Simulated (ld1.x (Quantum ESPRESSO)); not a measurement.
**Pseudopotential generation for tellurium: TM, Wu–Cohen, scalar-relativistic.**

Input for ld1.x (Quantum ESPRESSO) 7.5:

```
&input
   title='Te', zed=52., rel=1, dft='WC', iswitch=3,
   config='[Kr] 4d10 5s2 5p4',
   nld=3, rlderiv=1.55, eminld=-14.0, emaxld=5.0, deld=0.04
 /
 &inputp
   pseudotype=2, tm=.true., lloc=2,
   nlcc=.false.,
   file_pseudopw='Te.UPF', file_wfcaegen='ae.wfc', file_wfcncgen='nc.wfc', file_beta='beta', file_chi='chi'
 /
3
4S  1  0   2.00   0.00  0.90  0.90  0.0
4P  2  1   6.00   0.00  1.40  1.40  0.0
4D  3  2  10.00   0.00  1.05  1.05  0.0
 &test
   configts(1)='4s2 4p6 4d10 5s2 5p4'
 /
```

Command:

```bash
ld1.x < Te.in > Te.out
```

The program printed (shortened: banner, matrices, multipoles, cross overlaps and the repeated all-electron block are left out):

```
Program LD1 v.7.5
     --------------------------- All-electron run ----------------------------

     Te
     scalar relativistic calculation

     atomic number is 52.00
     dft =WC   lsd =0 sic =0 latt =0  beta=0.20 tr2=1.0E-14
     Exchange-correlation= WC
                           (   1   4  11   4   0   0   0)
     mesh =1245 r(mesh) =  99.36066 a.u. xmin = -7.00 dx = 0.01250
     1 Ry =  13.60569312 eV, c = 137.03599908

     n l     nl                  e(Ry)          e(Ha)          e(eV)
     1 0     1S 1( 2.00)     -2324.4103     -1162.2051    -31625.2127
     2 0     2S 1( 2.00)      -356.4416      -178.2208     -4849.6357
     2 1     2P 1( 6.00)      -320.0324      -160.0162     -4354.2623
     3 0     3S 1( 2.00)       -70.9176       -35.4588      -964.8828
     3 1     3P 1( 6.00)       -59.0811       -29.5405      -803.8390
     4 0     4S 1( 2.00)       -12.0688        -6.0344      -164.2047
     4 1     4P 1( 6.00)        -8.3988        -4.1994      -114.2717
     3 2     3D 1(10.00)       -41.1638       -20.5819      -560.0616
     4 2     4D 1(10.00)        -3.0559        -1.5280       -41.5783
     5 0     5S 1( 2.00)        -1.1143        -0.5572       -15.1610
     5 1     5P 1( 4.00)        -0.4386        -0.2193        -5.9677

     final scf error:  6.1E-15 reached in  24 iterations

     Etot =  -13587.418631 Ry,   -6793.709315 Ha, -184866.248221 eV

     Ekin =   14236.252882 Ry,    7118.126441 Ha,  193694.087937 eV
     Encl =  -32870.987684 Ry,  -16435.493842 Ha, -447232.571084 eV
     Eh   =    5396.794774 Ry,    2698.397387 Ha,   73427.133549 eV
     Exc  =    -349.478603 Ry,    -174.739301 Ha,   -4754.898623 eV

     normalization and overlap integrals

     s(1S/1S) =  1.000000  <r> =   0.0278  <r2> =    0.0010  r(max) =   0.0178
     s(2S/2S) =  1.000000  <r> =   0.1199  <r2> =    0.0169  r(max) =   0.1014
     s(2P/2P) =  1.000000  <r> =   0.1048  <r2> =    0.0134  r(max) =   0.0810
     s(3S/3S) =  1.000000  <r> =   0.3223  <r2> =    0.1187  r(max) =   0.2934
     s(3P/3P) =  1.000000  <r> =   0.3203  <r2> =    0.1190  r(max) =   0.2861
     s(4S/4S) =  1.000000  <r> =   0.7645  <r2> =    0.6608  r(max) =   0.7038
     s(4P/4P) =  1.000000  <r> =   0.8211  <r2> =    0.7691  r(max) =   0.7399
     s(3D/3D) =  1.000000  <r> =   0.2969  <r2> =    0.1044  r(max) =   0.2372
     s(4D/4D) =  1.000000  <r> =   0.9725  <r2> =    1.1127  r(max) =   0.8076
     s(5S/5S) =  1.000000  <r> =   2.0823  <r2> =    4.9266  r(max) =   1.7972
     s(5P/5P) =  1.000000  <r> =   2.6592  <r2> =    8.1996  r(max) =   2.1679

     ------------------------ End of All-electron run ------------------------

     --------------------- Generating NC pseudopotential ---------------------

      Generating local pot.: lloc=2, matching radius rcloc =   1.0500

      Wfc   4S  rcut= 0.904  Using Troullier-Martins method

      Wfc   4P  rcut= 1.417  Using Troullier-Martins method

     ------------------- End of pseudopotential generation -------------------

     Computing logarithmic derivative in   1.55663

       Warning: n=2, l=1 expected 0 nodes, found 1
       Setting wfc to zero for this iteration
       (This warning will only be printed once per wavefunction)

     Computing logarithmic derivative in   1.55663
     Computing the partial wave expansion
     R is outside the sphere for l=    0 j= 0.00
     R is outside the sphere for l=    1 j= 0.00
       no projector for channel:   2

     ---------------------- Testing the pseudopotential ----------------------

     Te
     scalar relativistic calculation

     atomic number is 52.00   valence charge is 24.00
     dft =WC   lsd =0 sic =0 latt =0  beta=0.20 tr2=1.0E-14
     mesh =1245 r(mesh) =  99.36066 xmin = -7.00 dx = 0.01250

     n l     nl             e AE (Ry)        e PS (Ry)    De AE-PS (Ry)
     1 0     4S   1( 2.00)      -12.06883      -12.06903        0.00020
     2 1     4P   1( 6.00)       -8.39881       -8.39881       -0.00000
     3 2     4D   1(10.00)       -3.05595       -3.05599        0.00005
     2 0     5S   1( 2.00)       -1.11432       -1.14112        0.02681  !
     3 1     5P   1( 4.00)       -0.43861       -0.46289        0.02428  !

     eps = 1.0E-15  iter = 17

     Etot =  -13587.418631 Ry,   -6793.709315 Ha, -184866.248221 eV
     Etotps =  -538.395362 Ry,    -269.197681 Ha,   -7325.242075 eV

     Ekin =     196.691059 Ry,      98.345529 Ha,    2676.118187 eV
     Encl =   -1166.606241 Ry,    -583.303121 Ha,  -15872.486515 eV
     Ehrt =     441.807324 Ry,     220.903662 Ha,    6011.094868 eV
     Ecxc =     -40.835618 Ry,     -20.417809 Ha,    -555.596886 eV
     Epseu=      30.548114 Ry,      15.274057 Ha,     415.628271 eV

     ---------------------- End of pseudopotential test ----------------------
```

Generation and configuration tests took about 2 s on one core of a shared server CPU.

Transferability test of the new file with ld1.x, input:

```
&input
   title='Te', zed=52., rel=1, dft='WC', iswitch=2,
   config='[Kr] 4d10 5s2 5p4'
 /
 &test
   file_pseudo='Te.UPF', nconf=8,
   configts(1)='4s2 4p6 4d10 5s2 5p4',
   configts(2)='4s2 4p6 4d10 5s2 5p3',
   configts(3)='4s2 4p6 4d10 5s2 5p2',
   configts(4)='4s2 4p6 4d10 5s2 5p1',
   configts(5)='4s2 4p6 4d9 5s2 5p4',
   configts(6)='4s1 4p6 4d10 5s2 5p4',
   configts(7)='4s2 4p6 4d9 5s2 5p5',
   configts(8)='4s2 4p6 4d10 5s1 5p4'
 /
```

```bash
ld1.x < Te.test.in > Te.test.out
```

Pseudopotential blocks of its output, shortened (energy terms left out; the distinct warnings before each block abridged to one line each):

```
     Warning: n=2, l=1 expected 0 nodes, found 1
     ---------------------- Testing the pseudopotential ----------------------

     n l     nl             e AE (Ry)        e PS (Ry)    De AE-PS (Ry)
     1 0     4S   1( 2.00)      -12.06883      -12.06903        0.00020
     2 1     4P   1( 6.00)       -8.39881       -8.39881       -0.00000
     3 2     4D   1(10.00)       -3.05595       -3.05599        0.00005
     2 0     5S   1( 2.00)       -1.11432       -1.14112        0.02681  !
     3 1     5P   1( 4.00)       -0.43861       -0.46289        0.02428  !

     eps = 1.1E-15  iter = 17

     Etot =  -13587.418631 Ry,   -6793.709315 Ha, -184866.248221 eV
     Etotps =  -538.395362 Ry,    -269.197681 Ha,   -7325.242075 eV

     ---------------------- End of pseudopotential test ----------------------

          ---------------------- Testing the pseudopotential ----------------------

     n l     nl             e AE (Ry)        e PS (Ry)    De AE-PS (Ry)
     1 0     4S   1( 2.00)      -12.73632      -12.75331        0.01699  !
     2 1     4P   1( 6.00)       -9.06595       -9.08264        0.01669  !
     3 2     4D   1(10.00)       -3.72101       -3.73706        0.01605  !
     2 0     5S   1( 2.00)       -1.72969       -1.76955        0.03986  !
     3 1     5P   1( 3.00)       -1.00932       -1.04735        0.03804  !

     eps = 9.7E-17  iter = 17

     Etot =  -13586.701219 Ry,   -6793.350609 Ha, -184856.487337 eV
     Etotps =  -537.646632 Ry,    -268.823316 Ha,   -7315.055089 eV
     dEtot_ae =       0.717412 Ry
     dEtot_ps =       0.748730 Ry,   Delta E=      -0.031318 Ry

     ---------------------- End of pseudopotential test ----------------------

          ---------------------- Testing the pseudopotential ----------------------

     n l     nl             e AE (Ry)        e PS (Ry)    De AE-PS (Ry)
     1 0     4S   1( 2.00)      -13.50070      -13.53584        0.03514  !
     2 1     4P   1( 6.00)       -9.82950       -9.86420        0.03470  !
     3 2     4D   1(10.00)       -4.48046       -4.51326        0.03280  !
     2 0     5S   1( 2.00)       -2.41420       -2.46733        0.05313  !
     3 1     5P   1( 2.00)       -1.64563       -1.69824        0.05261  !

     eps = 6.6E-15  iter = 18

     Etot =  -13585.378771 Ry,   -6792.689385 Ha, -184838.494517 eV
     Etotps =  -536.278619 Ry,    -268.139310 Ha,   -7296.442324 eV
     dEtot_ae =       2.039860 Ry
     dEtot_ps =       2.116743 Ry,   Delta E=      -0.076883 Ry

     ---------------------- End of pseudopotential test ----------------------

          ---------------------- Testing the pseudopotential ----------------------

     n l     nl             e AE (Ry)        e PS (Ry)    De AE-PS (Ry)
     1 0     4S   1( 2.00)      -14.34445      -14.40024        0.05579  !
     2 1     4P   1( 6.00)      -10.67187      -10.72701        0.05514  !
     3 2     4D   1(10.00)       -5.31641       -5.36776        0.05135  !
     2 0     5S   1( 2.00)       -3.15013       -3.21770        0.06757  !
     3 1     5P   1( 1.00)       -2.33081       -2.39978        0.06897  !

     eps = 4.7E-15  iter = 22

     Etot =  -13583.394555 Ry,   -6791.697277 Ha, -184811.497882 eV
     Etotps =  -534.233283 Ry,    -267.116642 Ha,   -7268.614105 eV
     dEtot_ae =       4.024076 Ry
     dEtot_ps =       4.162079 Ry,   Delta E=      -0.138003 Ry

     ---------------------- End of pseudopotential test ----------------------

          ---------------------- Testing the pseudopotential ----------------------

     n l     nl             e AE (Ry)        e PS (Ry)    De AE-PS (Ry)
     1 0     4S   1( 2.00)      -13.30323      -13.28631       -0.01692  !
     2 1     4P   1( 6.00)       -9.60870       -9.59564       -0.01306  !
     3 2     4D   1( 9.00)       -4.20312       -4.19160       -0.01153  !
     2 0     5S   1( 2.00)       -1.89015       -1.92660        0.03644  !
     3 1     5P   1( 4.00)       -1.11592       -1.15594        0.04003  !

     eps = 6.1E-16  iter = 21

     Etot =  -13583.802923 Ry,   -6791.901462 Ha, -184817.054017 eV
     Etotps =  -534.783627 Ry,    -267.391814 Ha,   -7276.101921 eV
     dEtot_ae =       3.615707 Ry
     dEtot_ps =       3.611735 Ry,   Delta E=       0.003973 Ry

     ---------------------- End of pseudopotential test ----------------------

          ---------------------- Testing the pseudopotential ----------------------

     n l     nl             e AE (Ry)        e PS (Ry)    De AE-PS (Ry)
     1 0     4S   1( 1.00)      -13.42587      -13.40302       -0.02284  !
     2 1     4P   1( 6.00)       -9.71969       -9.70480       -0.01489  !
     3 2     4D   1(10.00)       -4.29052       -4.27320       -0.01732  !
     2 0     5S   1( 2.00)       -1.89885       -1.93537        0.03652  !
     3 1     5P   1( 4.00)       -1.11972       -1.16084        0.04112  !

     eps = 6.1E-16  iter = 19

     Etot =  -13574.689557 Ry,   -6787.344779 Ha, -184693.060358 eV
     Etotps =  -525.671223 Ry,    -262.835612 Ha,   -7152.121345 eV
     dEtot_ae =      12.729073 Ry
     dEtot_ps =      12.724139 Ry,   Delta E=       0.004934 Ry

     ---------------------- End of pseudopotential test ----------------------

          ---------------------- Testing the pseudopotential ----------------------

     n l     nl             e AE (Ry)        e PS (Ry)    De AE-PS (Ry)
     1 0     4S   1( 2.00)      -12.60993      -12.57672       -0.03321  !
     2 1     4P   1( 6.00)       -8.91590       -8.88662       -0.02928  !
     3 2     4D   1( 9.00)       -3.51254       -3.48554       -0.02701  !
     2 0     5S   1( 2.00)       -1.24905       -1.27284        0.02378  !
     3 1     5P   1( 5.00)       -0.51614       -0.54255        0.02641  !

     eps = 5.9E-15  iter = 20

     Etot =  -13584.612773 Ry,   -6792.306387 Ha, -184828.072589 eV
     Etotps =  -535.626872 Ry,    -267.813436 Ha,   -7287.574853 eV
     dEtot_ae =       2.805857 Ry
     dEtot_ps =       2.768490 Ry,   Delta E=       0.037367 Ry

     ---------------------- End of pseudopotential test ----------------------

          ---------------------- Testing the pseudopotential ----------------------

     n l     nl             e AE (Ry)        e PS (Ry)    De AE-PS (Ry)
     1 0     4S   1( 2.00)      -12.84156      -12.85174        0.01018  !
     2 1     4P   1( 6.00)       -9.17035       -9.18054        0.01020  !
     3 2     4D   1(10.00)       -3.82117       -3.83121        0.01004  !
     2 0     5S   1( 1.00)       -1.78729       -1.82474        0.03745  !
     3 1     5P   1( 4.00)       -1.05471       -1.09176        0.03705  !

     eps = 6.9E-15  iter = 15

     Etot =  -13585.974754 Ry,   -6792.987377 Ha, -184846.603274 eV
     Etotps =  -536.919017 Ry,    -268.459508 Ha,   -7305.155371 eV
     dEtot_ae =       1.443877 Ry
     dEtot_ps =       1.476345 Ry,   Delta E=      -0.032468 Ry

     ---------------------- End of pseudopotential test ----------------------
```
